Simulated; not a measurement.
Reactions of C4H8O, SMILES `OCC1CC1`.

Calculated with an electronic-structure code (gas phase, PBE0-D4/def2-TZVP geometries, no zero-point term in ΔE). CCSD(T)/CBS adds triple-zeta CCSD(T) − MP2 to the extrapolated MP2 energy (def2 sets, frozen cores). This one scheme is used for every species. DFT in def2-TZVPP. B3LYP here is the variant with VWN-RPA as its local correlation; programs differ in this. Each species was taken in one conformer, which may not be the lowest.

```json
{"reaction": "`OCC1CC1` + H–F → `FC1CC1` + CH₃OH", "PBE-D4 (kJ/mol)": "57", "B3LYP-D4 (kJ/mol)": "53", "CCSD(T)/CBS(def2) (kJ/mol)": "72"}
{"reaction": "`OCC1CC1` + H–F → `OCF` + `C1CC1`", "PBE-D4 (kJ/mol)": "16", "B3LYP-D4 (kJ/mol)": "12", "CCSD(T)/CBS(def2) (kJ/mol)": "30"}
{"reaction": "`OCC1CC1` + SiH₄ → `[SiH3]C1CC1` + CH₃OH", "PBE-D4 (kJ/mol)": "-17", "B3LYP-D4 (kJ/mol)": "-18", "CCSD(T)/CBS(def2) (kJ/mol)": "-18"}
{"reaction": "`OCC1CC1` + `S[SiH2]S` → `OCS[SiH2]S` + `C1CC1`", "PBE-D4 (kJ/mol)": "0", "B3LYP-D4 (kJ/mol)": "5", "CCSD(T)/CBS(def2) (kJ/mol)": "13"}
```

Largest T1 diagnostic: 0.012, for `OCS[SiH2]S`.

Wall times of runs on species here: PBE0-D4/def2-TZVP vibrational analysis (8 runs), 1.2 s to 3.2 min each. They ran on 2 threads of AMD EPYC 7B13 (where recorded). Some shared hosts; development build.
